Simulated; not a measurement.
## What each rung costs, and what it gives

Saddle point of C$_{5}$H$_{12}$OZn, singlet (C₂H₆Zn ([CH3][Zn][CH3]) + C₃H₆O (CC(C)=O) → C₅H₁₂OZn ([CH3][Zn][O][C]([CH3])([CH3])[CH3]); bonds formed: Zn1–O4, C2–C5; bonds broken: Zn1–C2), PBE0-D4/def2-TZVP structure:

```
19
angstrom
Zn -0.9268 0.2935 -1.0330
C -0.3014 -1.3354 0.2318
C -2.2859 0.3414 -2.4255
O 0.3495 1.5060 -0.2093
C 0.7757 0.5584 0.5639
C 0.4214 0.6815 2.0219
C 2.1510 0.0250 0.2612
H -1.3128 -1.4921 0.6283
H -0.1568 -1.9895 -0.6384
H 0.3885 -1.6853 0.9934
H -1.8546 0.6973 -3.3638
H -3.0916 1.0241 -2.1459
H -2.7138 -0.6489 -2.5928
H 0.7016 -0.1929 2.6082
H -0.6411 0.8875 2.1481
H 0.9742 1.5486 2.4015
H 2.4226 -0.8366 0.8702
H 2.2485 -0.2228 -0.7955
H 2.8519 0.8401 0.4757
```

Barriers are electronic and count from the start structure reached by relaxing down the imaginary mode.

Program: an electronic-structure code. Basis: as named in each row. Cores are frozen in the correlated methods. The 3s and 3p shells of Cu and Zn are frozen; filled d shells are correlated. B3LYP uses VWN-RPA correlation. Extrapolation: Hartree–Fock as exp(−7.88 √X), correlation as X^−2.97.

Times are rough, for one single point on 5 threads of a shared host (AMD EPYC 7R13), with one NVIDIA H100 (or a share of it) where marked.

The estimate by CCSD(T) at an estimated basis limit (MP2 extrapolated from triple and quadruple zeta, plus CCSD(T) − MP2 in triple zeta) is 25.31 kcal/mol.

```tsv
method	basis	time (s)	barrier (kcal/mol)	method less estimate
SPW92	def2-SVP	2	17.72	-7.58
PBE-D4	def2-SVP	2	24.41	-0.89
B3LYP-D4	6-31G	3	25.83	0.53
PBE0-D4	def2-SVP	3	25.63	0.32
HF	STO-3G	6	30.11	4.80
PBE-D4	STO-3G	10	20.09	-5.22
wB97M-V	def2-SVP	10	27.78	2.47
r2SCAN-D4	def2-TZVPP	11 (H100)	23.70	-1.61
PBE-D4	def2-TZVPP	12 (H100)	25.20	-0.11
BLYP-D4	def2-TZVPP	12 (H100)	28.65	3.34
B97M-V	def2-TZVPP	12 (H100)	26.94	1.64
BHLYP-D4	def2-TZVPP	12 (H100)	29.83	4.53
wB97M-V	def2-TZVPP	12 (H100)	27.90	2.59
PBE0-D4	def2-TZVPP	13 (H100)	25.76	0.45
CAM-B3LYP-D4	def2-TZVPP	13 (H100)	29.95	4.64
PBE-QIDH	def2-TZVPP	13 (H100)	25.53	0.22
CCSD(T)	def2-SVP	14 (H100)	28.76	3.45
B3LYP-D4	def2-TZVPP	14 (H100)	29.10	3.79
r2SCAN0-D4	def2-TZVPP	14 (H100)	24.61	-0.70
RPA on PBE	def2-TZVPP	14 (H100)	25.77	0.46
B2PLYP	def2-TZVPP	15 (H100)	29.21	3.90
SPW92	def2-TZVPP	16 (H100)	18.71	-6.60
wB97X-V	def2-TZVPP	17 (H100)	28.38	3.08
MP2	def2-QZVPP	18 (H100)	25.63	0.32
CCSD(T)	def2-TZVPP	29 (H100)	26.25	0.94
```

All methods are single points on the PBE0-D4 structures.

T1 diagnostic: at most 0.015.

Labels in which every atom is bracketed show which atoms are joined, not bond orders.
